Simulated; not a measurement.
Gd4+, configuration [Kr] 4d10 4f6 5s1 5p6 5f1 (not the ground configuration).

Method: scalar-relativistic Kohn-Sham, SCAN, spin-unpolarised, spherical densities, finite nucleus; meta-GGA in the generalised Kohn-Sham scheme; Fermi nuclear charge, rms radius 5.1569 fm; computed with a radial shooting solver on a logarithmic mesh with Libxc functionals.

Energy parts (hartree):
total: -11266.1054
kinetic: 12096.8180
electron-nucleus: -27360.1285
Hartree: 4244.7478
exchange-correlation: -247.5427

Orbitals (lengths in bohr, moments of r in powers of bohr; r(max) is where P^2 peaks):
[
 {"orbital": "1s", "occ.": "2", "eigenvalue (hartree)": "-1845.774", "r(max)": "0.01392"},
 {"orbital": "2s", "occ.": "2", "eigenvalue (hartree)": "-307.3197", "r(max)": "0.07892"},
 {"orbital": "2p", "occ.": "6", "eigenvalue (hartree)": "-273.5603", "r(max)": "0.06396"},
 {"orbital": "3s", "occ.": "2", "eigenvalue (hartree)": "-70.11623", "r(max)": "0.2239"},
 {"orbital": "3p", "occ.": "6", "eigenvalue (hartree)": "-59.58062", "r(max)": "0.2198"},
 {"orbital": "3d", "occ.": "10", "eigenvalue (hartree)": "-45.68503", "r(max)": "0.1803"},
 {"orbital": "4s", "occ.": "2", "eigenvalue (hartree)": "-15.90813", "r(max)": "0.5155"},
 {"orbital": "4p", "occ.": "6", "eigenvalue (hartree)": "-12.40899", "r(max)": "0.5375"},
 {"orbital": "4d", "occ.": "10", "eigenvalue (hartree)": "-7.55550", "r(max)": "0.5577"},
 {"orbital": "5s", "occ.": "1", "eigenvalue (hartree)": "-3.65742", "r(max)": "1.165"},
 {"orbital": "5p", "occ.": "6", "eigenvalue (hartree)": "-2.73098", "r(max)": "1.304"},
 {"orbital": "4f", "occ.": "6", "eigenvalue (hartree)": "-2.28396", "r(max)": "0.5585"},
 {"orbital": "5f", "occ.": "1", "eigenvalue (hartree)": "-0.68854", "r(max)": "3.049"}
]

The highest occupied level is 5f at -18.736 eV. The electron density at the nucleus is 6.577e+05 e/bohr^3 (large components only). The density falls to 0.001 e/bohr^3 at r = 4.23 bohr.

Empty levels of this run are not shown, since the potential may be unsettled where no density lies.

Run time: the run behind this took 0.15 s of wall time on one thread (processor not recorded).
